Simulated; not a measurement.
Reaction (redistribution): `BOB1CO1` + `[AlH2][CH2][InH2]` → `[InH2][B]1CO1` + `BO[CH2][AlH2]`

Program: an electronic-structure code. Geometries: PBE0-D4/def2-TZVP. ΔE: electronic, gas phase. CCSD(T)/CBS adds triple-zeta CCSD(T) − MP2 to the extrapolated MP2 energy (def2 sets, frozen cores). Functionals use def2-TZVPP. B3LYP here is the variant with VWN-RPA as its local correlation; programs differ in this. def2 core potentials past Kr. For In outer-core shells are correlated without core-valence functions, which leaves a few kJ/mol of doubt a bond. Each species was taken in one conformer, which may not be the lowest.

| level | ΔE (kcal/mol) | difference from CCSD(T)/CBS |
| --- | --- | --- |
| BLYP-D4 | 43.3 | -4.2 |
| r2SCAN-D4 | 46.4 | -1.1 |
| CAM-B3LYP-D4 | 45.4 | -2.1 |
| PBE-QIDH | 47.4 | -0.1 |
| B3LYP | 44.9 | -2.6 |
| LC-ωPBE | 44.3 | -3.2 |
| RPA@PBE/def2-TZVPP | 43.5 | -4.0 |
| MP2/def2-TZVPP | 49.2 | 1.7 |
| MP2/CBS(def2) | 50.3 | 2.8 |
| CCSD/CBS(def2) | 47.7 | 0.2 |
| CCSD(T)/CBS | 47.5 | 0 |

Largest T1 diagnostic among the species: 0.016.

Leaving LDA and LC-ωPBE aside and taking each functional with its dispersion term where it has one, the values, not all of them listed here, spread over 6.0 kcal/mol, from revPBE-D4 to BHLYP-D4. From r2SCAN to r2SCAN0 (25 % exact exchange), in def2-TZVPP and without D4, ΔE moves by +1.2 kcal/mol.

CCSD(T)/CBS has its own doubt, a few kJ/mol and more with outer-core shells, so smaller differences from it don't rank the levels.

Wall-clock times of runs on species here (8 to 10 atoms): revPBE-D4/def2-TZVPP single point (4 runs), 1.8 to 2.7 s each; PBE0-D4/def2-TZVPP single point (4 runs), 2.3 to 4 s each; B3LYP-D4/def2-TZVPP single point (4 runs), 3.7 to 6.5 s each; PBE0-D4/def2-TZVP vibrational analysis (4 runs), 1.8 to 2.4 min each. They ran on 2 threads of various AMD EPYC, Arm Neoverse and Intel Xeon processors. The hosts were shared, so the times are rough. The program was a development build.
